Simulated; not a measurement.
Values are calculated unless marked as measured or tabulated.
Rg, 111 electrons, occupied as [Hg] 5f14 6p4 6d10 7s1 6f2 (a chosen configuration; the ground configuration is not known). Level of theory: Dirac Kohn-Sham, BLYP, spin-unpolarised, spherical densities, finite nucleus; open shells fill j = l - 1/2 first; Fermi nuclear charge, rms radius 6.05 fm (estimated from 0.836 A^(1/3) + 0.57 fm) (a radial shooting solver on a logarithmic mesh with Libxc functionals).

Unscreened Slater integrals over Kohn-Sham orbitals (hartree). Large and small components are both included. Empty in this configuration: 7p1/2.

integral             value
F0(6f5/2,6f5/2)   0.086726
F2(6f5/2,6f5/2)   0.044139
F4(6f5/2,6f5/2)   0.028504
F0(6f5/2,6d5/2)    0.11545
F2(6f5/2,6d5/2)   0.010156
F4(6f5/2,6d5/2)  0.0030550
G1(6f5/2,6d5/2)  0.0035153
G3(6f5/2,6d5/2)  0.0020646
G5(6f5/2,6d5/2)  0.0014316
F0(6f5/2,7s1/2)    0.11502
G3(6f5/2,7s1/2)  0.0043199
F0(6f5/2,6d3/2)    0.11551
F2(6f5/2,6d3/2)  0.0091109
G1(6f5/2,6d3/2)  0.0028190
G3(6f5/2,6d3/2)  0.0016693
F0(6f5/2,7p1/2)    0.11451
G2(6f5/2,7p1/2)  0.0083660
F0(6d5/2,6d5/2)    0.52907
F2(6d5/2,6d5/2)    0.28245
F4(6d5/2,6d5/2)    0.18968
F0(6d5/2,7s1/2)    0.44203
G2(6d5/2,7s1/2)    0.16096
F0(6d5/2,6d3/2)    0.54556
F2(6d5/2,6d3/2)    0.29052
G2(6d5/2,6d3/2)    0.28895
G4(6d5/2,6d3/2)    0.19437
F0(6d5/2,7p1/2)    0.39228
G3(6d5/2,7p1/2)   0.092702
F0(7s1/2,7s1/2)    0.39632
F0(7s1/2,6d3/2)    0.44999
G2(7s1/2,6d3/2)    0.14299
F0(7s1/2,7p1/2)    0.36197
G1(7s1/2,7p1/2)    0.24251
F0(6d3/2,6d3/2)    0.56404
F2(6d3/2,6d3/2)    0.30169
F0(6d3/2,7p1/2)    0.39750
G1(6d3/2,7p1/2)    0.10989
F0(7p1/2,7p1/2)    0.33661

Cost: the calculation behind this took 0.27 s on one thread (processor not recorded).
